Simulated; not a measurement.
CH₅ClSi₂, SMILES `ClC1[SiH2][SiH2]1`, 9 atoms. The species carries charge 0 and has multiplicity 1. All runs use 2 threads of an Arm Neoverse V1 on a shared host. Correlated methods freeze the cores.

(1) How many basis functions does each run have, and how long does it take? RKS PBE-D4/def2-TZVPP energy and forces; RKS PBE0-D4/def2-TZVP frequencies; RKS PBE0-D4/def2-QZVPP energy; RKS ωB97M-V/def2-QZVPP energy; RHF-CCSD(T)/def2-SVP energy; RKS BHLYP-D4/def2-TZVPP energy; direct RPA on PBE orbitals/def2-TZVPP energy; RKS PBE0-D4/def2-TZVPP energy; RKS SPW92 (LDA)/def2-TZVPP energy; RHF-CCSD(T)/def2-TZVPP energy; RKS PBE0-D4/def2-SVP energy; RKS ωB97M-V/def2-SVP energy. (Best estimate.)

Answers

(1) The program gave: Other jobs shared the machine, so times are rough.

```json
{"level": "RKS PBE0-D4/def2-SVP", "job": "energy", "functions": "93", "wall time": "1.7 s", "peak host memory (GiB)": "0.18"}
{"level": "RKS SPW92 (LDA)/def2-TZVPP", "job": "energy", "functions": "227", "wall time": "2 s", "peak host memory (GiB)": "0.3"}
{"level": "RHF-CCSD(T)/def2-SVP", "job": "energy", "functions": "93", "wall time": "3.3 s", "peak host memory (GiB)": "0.28"}
{"level": "RKS PBE-D4/def2-TZVPP", "job": "energy and forces", "functions": "227", "wall time": "4 s", "peak host memory (GiB)": "0.3"}
{"level": "RKS PBE0-D4/def2-TZVPP", "job": "energy", "functions": "227", "wall time": "5 s", "peak host memory (GiB)": "0.57"}
{"level": "RKS BHLYP-D4/def2-TZVPP", "job": "energy", "functions": "227", "wall time": "5.5 s", "peak host memory (GiB)": "0.59"}
{"level": "direct RPA on PBE orbitals/def2-TZVPP", "job": "energy", "functions": "227", "wall time": "7.5 s", "peak host memory (GiB)": "0.48"}
{"level": "RKS ωB97M-V/def2-SVP", "job": "energy", "functions": "93", "wall time": "8 s", "peak host memory (GiB)": "0.27"}
{"level": "RKS PBE0-D4/def2-QZVPP", "job": "energy", "functions": "417", "wall time": "15 s", "peak host memory (GiB)": "1.4"}
{"level": "RKS ωB97M-V/def2-QZVPP", "job": "energy", "functions": "417", "wall time": "35 s", "peak host memory (GiB)": "1.7"}
{"level": "RHF-CCSD(T)/def2-TZVPP", "job": "energy", "functions": "227", "wall time": "100 s", "peak host memory (GiB)": "3.4"}
{"level": "RKS PBE0-D4/def2-TZVP", "job": "frequencies", "functions": "172", "wall time": "2.9 min", "peak host memory (GiB)": "0.44"}
```
